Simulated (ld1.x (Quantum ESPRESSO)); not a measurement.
**u(r) = r·R(r): atom against pseudo-atom (Np (Z = 93))**

Columns: radius, all-electron u(r) and pseudo u(r) of the 6s shell (level -63.28 eV) of neptunium in the configuration [Xe] 4f14 5d10 5f4 6s2 6p6 6d1 7s0 7p0; PBE, scalar-relativistic, PAW scheme, ld1.x (Quantum ESPRESSO) 7.5.

| r (bohr) | all-electron | pseudo |
| --- | --- | --- |
| 0.188 | -0.2032 | -0.2916 |
| 0.375 | 0.1260 | -0.5577 |
| 0.562 | 0.5511 | -0.7791 |
| 0.750 | 0.0427 | -0.9409 |
| 0.938 | -0.5674 | -1.0334 |
| 1.125 | -0.9164 | -1.0560 |
| 1.312 | -1.0143 | -1.0161 |
| 1.500 | -0.9562 | -0.9261 |
| 1.688 | -0.8245 | -0.8029 |
| 1.875 | -0.6734 | -0.6654 |
| 2.062 | -0.5301 | -0.5293 |
| 2.250 | -0.4059 | -0.4065 |
| 2.438 | -0.3048 | -0.3049 |
| 2.625 | -0.2259 | -0.2259 |
| 2.812 | -0.1656 | -0.1656 |
| 3.000 | -0.1201 | -0.1201 |
| 3.188 | -0.0865 | -0.0865 |
| 3.375 | -0.0620 | -0.0620 |
| 3.562 | -0.0442 | -0.0442 |
| 3.750 | -0.0314 | -0.0314 |
| 3.938 | -0.0221 | -0.0221 |
| 4.125 | -0.0156 | -0.0156 |
| 4.312 | -0.0110 | -0.0110 |
| 4.500 | -0.0077 | -0.0077 |
| 4.688 | -0.0054 | -0.0054 |
| 4.875 | -0.0037 | -0.0037 |

**Question.** How many radial nodes do the two functions have?

**Answer.** The all-electron 6s function has n − l − 1 = 5 (the table is too coarse to show those close to the nucleus); the pseudo-wave has 0, since the states of the same l below it are removed with the core.

**Question.** At about which radius was the pseudo-wave matched?

**Answer.** 2.55 bohr, where the columns begin to agree (steps of 0.19 bohr).

**Question.** Where does each function peak?

**Answer.** Outermost all-electron maximum near 1.31 bohr, pseudo maximum near 1.12 bohr (to the table’s step).

**Question.** Is the pseudo-wave norm-conserving?

**Answer.** No, it belongs to a PAW set: the norm inside the radius is not constrained, and the difference is carried by the augmentation charge.

Time and hardware: the run behind this took 1.8 s of wall time on one thread (processor not recorded).
